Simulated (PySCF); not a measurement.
NICS in isomers of [C8H9]+.

NICS = −σ at a ghost point: NICS(0) at the centroid of the ring atoms, NICS(1) 1 Å to either side along the normal of their mean plane, zz for the tensor component along that normal. Level: GIAO PBE0/pcSseg-1 (PySCF, non-relativistic, gas phase) on the GFN2-xTB geometries, one conformer each. Atom numbers follow the mapped SMILES.

**Question.** Order these rings by mean NICS(1)zz, lowest (most negative) first (ppm).
A. ring C3–C4–C5–C6–C7–C8 in `[CH3:1][CH+:2][c:3]1[cH:4][cH:5][cH:6][cH:7][cH:8]1` (charge +1)
B. ring C2–C3–C4–C5–C6–C8 in `[CH2+:1][c:2]1[cH:3][cH:4][cH:5][c:6]([CH3:7])[cH:8]1` (charge +1)
C. ring C3–C4–C5–C6–C7–C8 in `[CH2:1]=[CH:2][C@@H:3]1[CH:4]=[CH:5][CH:6]=[CH:7][CH+:8]1` (charge +1)
D. ring C2–C3–C4–C5–C6–C7–C8 in `[CH3:1][c:2]1[cH:3][cH:4][cH:5][cH:6][cH+:7][cH:8]1` (charge +1)

**Answer.** D (-24.7), A (-18.5), B (-14.8), C (-11.9).

```csv
SMILES,ring,NICS(0),NICS(1),NICS(1)zz,HOMA,rms pucker (Å),ring atoms with four or more neighbours
Cc1cccc[cH+]c1,7-membered carbocycle; formal bonds all aromatic,-5.6,-9.6,-24.7,0.98,0.01,0
C[CH+]c1ccccc1,6-membered carbocycle; formal bonds all aromatic,-3.0,-8.1,-18.5,0.84,0.00,0
[CH2+]c1cccc(C)c1,6-membered carbocycle; formal bonds all aromatic,-1.7,-7.1,-14.8,0.74,0.00,0
C=C[C@@H]1C=CC=C[CH+]1,"6-membered carbocycle; formal bonds 2 double, 4 single",0.6,-5.4,-11.9,–,0.01,1
```

NICS(0) gives the same order. The isotropic NICS(1) gives the same order. HOMA uses Krygowski's 1993 parameters; it is left out where a ring has a four-coordinate atom, a triple bond, no multiple bond or a kind of bond without parameters. NICS(1) and NICS(1)zz are means over the two faces.

Cost: 4 timed runs behind this (PBE0/pcSseg-1 NMR shielding; inputs of 17 atoms) took 16 to 39 s of wall time each, on one thread of Intel Xeon 6975P-C (where recorded). Some machines were shared, so the times are rough.
